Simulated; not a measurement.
`C[O][Ga]([NH2])[F]` + `FB(Br)Br` → `[NH2][Ga]([F])[F]` + `COB(Br)Br`  (redistribution)

Calculated with an electronic-structure code (gas phase, PBE0-D4/def2-TZVP geometries, no zero-point term in ΔE). CCSD(T)/CBS adds triple-zeta CCSD(T) − MP2 to the extrapolated MP2 energy (def2 sets, frozen cores). Functionals use def2-TZVPP. B3LYP here is the variant with VWN-RPA as its local correlation; programs differ in this. For Br, Ga outer-core shells are correlated without core-valence functions, which leaves a few kJ/mol of doubt a bond. Scalar relativity is left out up to krypton. One conformer a species, not always the lowest.

`C[O][Ga]([NH2])[F]`:

Z-matrix (Å, degrees):
```
C
O 1 1.411
H 1 1.095 2 109.5
H 1 1.095 2 109.5 3 -118.4
H 1 1.095 2 113.1 3 120.8
Ga 2 1.764 1 122.8 3 -120.0
F 6 1.755 2 116.4 1 -0.5
N 6 1.797 2 124.2 1 175.8
H 8 1.006 6 120.0 2 166.0
H 8 1.006 6 120.6 2 18.1
```

`FB(Br)Br`:

Z-matrix (Å, degrees):
```
B
F 1 1.307
Br 1 1.901 2 119.1
Br 1 1.901 2 119.1 3 180.0
```

`[NH2][Ga]([F])[F]`:

Cartesian coordinates in Å:
```
N -0.149 1.018 0.105
Ga 0.135 -0.747 0.010
F -1.094 -1.912 0.408
F 1.685 -1.420 -0.399
H -1.081 1.390 0.171
H 0.504 1.670 -0.294
```

`COB(Br)Br`:

Z-matrix (Å, degrees):
```
C
O 1 1.418
H 1 1.090 2 111.5
H 1 1.090 2 108.0 3 120.9
H 1 1.090 2 108.2 3 -121.0
B 2 1.326 1 127.2 3 2.8
Br 6 1.928 2 123.5 1 -0.1
Br 6 1.915 2 117.8 1 179.9
```

```csv
level,ΔE (kJ/mol)
r2SCAN-D4,-34.5
PBE0,-35.8
B3LYP,-34.2
CCSD(T)/def2-TZVPP,-35.6
HF/def2-QZVPP,-38.5
SCS-MP2/def2-QZVPP,-38.9
MP2/CBS(def2),-39.6
CCSD/CBS(def2),-35.8
```

Q: What does CCSD(T)/CBS give? (Best estimate.)

A: The calculation gave: -36.0 kJ/mol. The listed levels differ from it by 1.5, 0.2, 1.8, 0.4, -2.5, -2.9, -3.6, 0.2 kJ/mol.

Largest T1 diagnostic among the species: 0.014.

CCSD(T)/CBS has its own doubt, a few kJ/mol and more with outer-core shells, so smaller differences from it don't rank the levels.

Wall-clock times of runs on species here (4 to 10 atoms): PBE0-D4/def2-TZVPP single point (4 runs), 0.85 to 4 s each on 2 to 4 threads; MP2/def2-QZVPP single point (4 runs), 4.4 to 23 s each on 2 to 4 threads, plus one NVIDIA H100 GPU for one of the runs; PBE0-D4/def2-TZVP relaxation (4 runs), 6.5 to 27 s each on 2 to 4 threads, plus one NVIDIA H100 GPU for one of the runs; PBE0-D4/def2-TZVP vibrational analysis (3 runs), 14 s to 2.6 min each on 2 to 4 threads. They ran on AMD EPYC 7R13 or Intel Xeon 6975P-C (where recorded). Some hosts and some GPUs were shared with other jobs. The program was a development build.
